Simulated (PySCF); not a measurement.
Positional isomers: quinoline boryl+boryl. Isolated molecules, 0 K electronic values unless said otherwise. One relaxed conformer stands for each flexible species; it need not be the lowest. Strings in code marks are SMILES.

These are PBE-D3(BJ)/def2-TZVP // PBE-D3(BJ)/def2-SVP in PySCF values and carry that method's errors. Excitations are Tamm–Dancoff values on a coarser integration grid. The basis has no diffuse functions, so Rydberg states are missing or too high.

```csv
species,HOMO–LUMO gap (eV),S1–T1 gap (TDA) (eV),LUMO (eV),S1 excitation (TDA) (eV)
`c1ccc2c(c(B)cc(n2)B)c1`,2.15,0.44,-3.88,2.35
`Bc1cc(B)c2cccnc2c1`,2.62,___,___,2.70
`c1ccc(c2ccc(B)nc21)B`,2.34,0.29,___,2.46
`Bc1ccc2c(B)ccnc2c1`,___,0.38,-3.85,2.64
`Bc1ccc2ccc(B)nc2c1`,2.44,0.42,___,2.62
`c12c(ccc(c1)B)nccc2B`,2.40,0.30,-3.92,___
```

**Question.** Complete the blanks.

**Answer.** 
- `Bc1cc(B)c2cccnc2c1`, S1–T1 gap (TDA) (eV): 0.18
- `Bc1cc(B)c2cccnc2c1`, LUMO (eV): -3.65
- `c1ccc(c2ccc(B)nc21)B`, LUMO (eV): -3.67
- `Bc1ccc2c(B)ccnc2c1`, HOMO–LUMO gap (eV): 2.47
- `Bc1ccc2ccc(B)nc2c1`, LUMO (eV): -3.67
- `c12c(ccc(c1)B)nccc2B`, S1 excitation (TDA) (eV): 2.53
